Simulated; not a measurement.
Fm LXXXI, 20 electrons, occupied as [Ar] 3d2 (the NIST ground configuration).

Calculated with a radial shooting solver on a logarithmic mesh with Libxc functionals: Dirac Kohn-Sham, relativistic LDA (MacDonald-Vosko exchange, VWN5 correlation), spin-unpolarised, spherical densities, finite nucleus; open shells fill j = l - 1/2 first; Fermi nuclear charge, rms radius 5.89 fm (estimated from 0.836 A^(1/3) + 0.57 fm).

Energy parts (Ry):
part                        energy
total                  -53669.1230
kinetic                 72402.3182
electron-nucleus      -130841.0294
Hartree                  5154.0105
exchange-correlation     -384.4223

Orbitals (lengths in bohr, moments of r in powers of bohr; r(max) is where P^2 peaks; r(90%) holds 90 % of the orbital's charge):
orbital  occ.  eigenvalue (Ry)  <1/r>  r(90%)      <r>    r(max)
1s1/2       2        -10882.26  142.5  0.0226  0.01207  0.006970
2s1/2       2        -2509.117  37.01  0.0787  0.04945   0.04266
2p1/2       2        -2451.012  36.99  0.0676  0.03950   0.02962
2p3/2       4        -2023.551  25.21  0.0821  0.05058   0.03951
3s1/2       2        -972.4769  14.09   0.183   0.1240    0.1178
3p1/2       2        -949.6614  14.01   0.174   0.1151    0.1080
3p3/2       4        -836.3218  10.78   0.197   0.1324    0.1257
3d3/2       2        -806.5080  10.64   0.173   0.1124   0.09467
3d5/2       0        -783.2774  10.05   0.179   0.1174   0.09923

The highest occupied level is 3d3/2 at -10973.1 eV. For comparison, the ionisation energy in NIST's Atomic Spectra Database is 11080 eV (theoretical). In exact Kohn-Sham theory the highest level is minus the ionisation energy, but local and semilocal functionals leave it too shallow, through self-interaction and a potential that decays too fast; potentials with the right tail come closer. The electron density at the nucleus is 1.183e+07 e/bohr^3.

Beside tabulated values, note that spin-unpolarised runs miss the spin-polarisation part of the exchange energy of open shells.

Cost: the run behind this took 0.05 s of wall time on one thread (processor not recorded).
